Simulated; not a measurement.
The same ligand exchange along the group Mg, Zn, Cd.

Gas-phase electronic energies from the program, PBE0-D4/def2-TZVP geometries. CBS: MP2 limit from def2 TZ/QZ plus the TZ coupled-cluster correction, frozen cores. This one scheme is used for every species. Elements past krypton have def2 core potentials. For Br, Cd, Mg outer-core shells are correlated without core-valence functions, which leaves a few kJ/mol of doubt a bond. Scalar relativity is left out up to krypton. One conformer a species, not always the lowest.

Problem. Order these by ΔE at CCSD(T)/CBS, lowest first. (An estimate is asked.)
A. `[F][Mg][Br]` + CH₃OH → `C[O][Mg][F]` + HBr
B. `[F][Zn][Br]` + CH₃OH → `C[O][Zn][F]` + HBr
C. `[F][Cd][Br]` + CH₃OH → `C[O][Cd][F]` + HBr

Solution. A (+88.5 kJ/mol), B (+122.5 kJ/mol), C (+150.4 kJ/mol).

Largest T1 diagnostic: 0.018, for `C[O][Cd][F]`.

Wall times of runs on species here: PBE0-D4/def2-TZVP vibrational analysis (7 runs), 3.5 s to 2.3 min each. They ran on 2 to 4 threads of various AMD EPYC and Arm Neoverse processors (where recorded). Some shared hosts; development build.
